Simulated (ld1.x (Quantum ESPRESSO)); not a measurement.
Configuration tests for calcium (TM)

```
Element                 : calcium
Generator               : ld1.x (Quantum ESPRESSO) 7.5
Type                    : norm-conserving Troullier–Martins (Kleinman–Bylander form)
Functional              : PBE
Relativity              : scalar-relativistic
Frozen core             : [Ne]
Valence charge          : 10
Reference configuration : 3s2 3p6 3d0 4s2 4p0
Partial waves           : 3p (bound): rc 1.65 bohr; 3d (bound, empty): rc 2.85 bohr; 3s (bound): rc 1.05 bohr
Local potential         : the s channel
Core correction         : a·sin(br)/r model core inside 0.90 bohr
```

Occupied shells without a wave of their own: 4s. They enter only through the test configuration that unscreens the potential, and ld1.x also counts them in the model core charge.

Energies are relative to the spin-unpolarised reference configuration 3s2 3p6 3d0 4s2 4p0; without spin polarisation the order of configurations can differ from experiment.

ld1.x takes every shell without a wave as core, so the model core holds the 4s electrons as well and exchange and correlation see them twice. This cancels in the reference configuration, but the file is broken for other ones, and its errors say nothing about a proper core correction.

| valence configuration | charge | ΔE all-electron (eV) | error AE − PS (meV) |
| --- | --- | --- | --- |
| 3s2 3p6 3d0 4s1 4p0 | +1 | 6.309 | -177 |
| 3s2 3p6 3d0 4s0 4p0 | +2 | 18.130 | -766 |
| 3s2 3p6 3d0 4s1.5 4p0 | +0.5 | 2.504 | -45 |
| 3s2 3p6 3d1 4s1 4p0 | 0 | 2.282 | -8.0 |
| 3s1 3p6 3d0 4s2 4p0 | +1 | 54.229 | -30 |
| 3s2 3p5 3d0 4s2 4p0 | +1 | 34.668 | -38 |
| 3s2 3p6 3d1 4s0 4p0 | +1 | 7.688 | -351 |

Levels in the configuration 3s2 3p6 3d0 4s0 4p0:

```csv
level,all-electron (eV),pseudo (eV)
3s,-62.236,-62.375
3p,-43.060,-43.207
```

Time and hardware: the calculation behind this needed 1 s of wall time on one thread (processor not recorded).
